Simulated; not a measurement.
A nudged elastic band was laid between two geometries of C₂H₄FNOSi (10 atoms, charge 0, multiplicity 1).

The calculation used an electronic-structure code, RKS B3LYP-D4/def2-mTZVP.

```yaml
movable_images: 7
climbing_image: yes
spring: 5.0 eV/Å²
optimiser: quadratic models (default)
start_path: IDPP
force_threshold: 0.05 eV/Å
iteration_limit: 44
end_points: relaxed
```

Image 0:

```xyz
10
Properties=species:S:1:pos:R:3
F -1.616 -0.359 1.079
C -0.554 0.067 0.353
Si 0.791 -1.292 0.139
N -0.075 1.414 0.705
C -0.439 1.727 -0.484
O -1.015 0.591 -0.978
H 1.330 -1.609 1.478
H 0.147 -2.478 -0.463
H 1.833 -0.735 -0.747
H -0.319 2.624 -1.079
```

Image 8:

```xyz
10
Properties=species:S:1:pos:R:3
F -0.529 0.477 1.846
C -0.222 0.321 0.535
Si 0.914 -1.198 0.214
N 0.137 1.568 -0.158
C -0.923 1.355 -0.846
O -1.480 0.242 -0.283
H 0.240 -2.394 0.762
H 1.094 -1.303 -1.248
H 2.199 -0.957 0.901
H -1.346 1.838 -1.719
```

(1) Which bonds break or form, and what moves?

(2) Give the energies along the band, and the barrier.

(3) What is the geometry of the highest image?

(4) What are the harmonic wavenumbers there?

Answers

(1) No bond is made or broken. The dihedral O6–C2–Si3–H8 goes from -68 to 52°. The two ends are copies of one structure, up to a mirror image or an exchange of like atoms.

(2) The forces met the threshold. The highest image is number 4 of 0 to 8, 2.4 kcal/mol above the ends, which have the same energy within 2 meV. A vibrational analysis at the climbing image gives one clearly imaginary mode, 149i cm⁻¹: a first-order saddle point.

```
image  path coordinate (Å)  energy (kcal/mol)  dihedral O6–C2–Si3–H8 (°)
    0                 0.00                0.0                        -68
    1                 0.50                0.3                        -53
    2                 1.01                1.2                        -38
    3                 1.51                2.0                        -23
    4                 2.02                2.4                         -8
    5                 2.52                2.0                          7
    6                 3.02                1.2                         23
    7                 3.53                0.3                         37
    8                 4.03                0.0                         52
```

(3) 
```xyz
10
Properties=species:S:1:pos:R:3
F -1.039 0.067 1.658
C -0.375 0.199 0.482
Si 0.899 -1.239 0.203
N 0.088 1.573 0.210
C -0.749 1.538 -0.760
O -1.364 0.325 -0.643
H 0.876 -2.086 1.413
H 0.477 -2.005 -0.988
H 2.235 -0.645 -0.003
H -0.965 2.224 -1.570
```

(4) 149i, 193, 236, 307, 430, 461, 598, 622, 675, 767, 917, 946, 950, 954, 995, 1076, 1137, 1162, 1317, 1625, 2258, 2270, 2274, 3198 cm⁻¹.

Run time: 120 s on 2 threads of Arm Neoverse V2, on a shared host, peak memory 0.32 GiB.
